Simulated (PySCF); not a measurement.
Intended: F4Te, triplet (typed; the unrestricted solution is spin-contaminated), at a GFN2-xTB geometry (a higher spin typed on purpose: for a closed-shell molecule this is an excited state) (all electrons, no relativity), HF/STO-3G in PySCF.

The PySCF input:
```python
from pyscf import gto, scf

mol = gto.Mole()
mol.atom = '''
Tex   -0.01212984    0.00717280    0.04829380
F    -0.14724257    1.81387706    1.04877868
F     0.21441232   -1.52023906   -1.22691457
F    -0.48009114   -1.44291290    1.44888990
F     0.48300493    1.10783207   -1.54978487
'''
mol.basis = 'sto-3g'
mol.charge = 0
mol.spin = 2
mol.verbose = 3
mol.build()

mf = scf.UHF(mol)
mf.kernel()
```

Output, abridged:

```
Traceback (most recent call last):
  File "input.py", line 15, in <module>
  File "site-packages/pyscf/gto/mole.py", line 2558, in build
  File "site-packages/pyscf/gto/mole.py", line 394, in format_atom
  File "site-packages/pyscf/gto/mole.py", line 394, in <listcomp>
  File "site-packages/pyscf/gto/mole.py", line 373, in str2atm
  File "site-packages/pyscf/data/elements.py", line 1218, in _atom_symbol
RuntimeError: Unsupported atom symbol TEX
```

### Question
Diagnose this run.

### Answer
The element symbol of atom 1 was typed as Tex. The run stops with an error: `RuntimeError: Unsupported atom symbol TEX`. Mend: type Te.
```diff
 mol.atom = '''
-Tex   -0.01212984    0.00717280    0.04829380
-F    -0.14724257    1.81387706    1.04877868
-F     0.21441232   -1.52023906   -1.22691457
-F    -0.48009114   -1.44291290    1.44888990
-F     0.48300493    1.10783207   -1.54978487
+    Te   -0.012130    0.007173    0.048294
+    F    -0.147243    1.813877    1.048779
+    F     0.214412   -1.520239   -1.226915
+    F    -0.480091   -1.442913    1.448890
+    F     0.483005    1.107832   -1.549785
 '''
```
The mended run converges to -6938.91844 Eh.
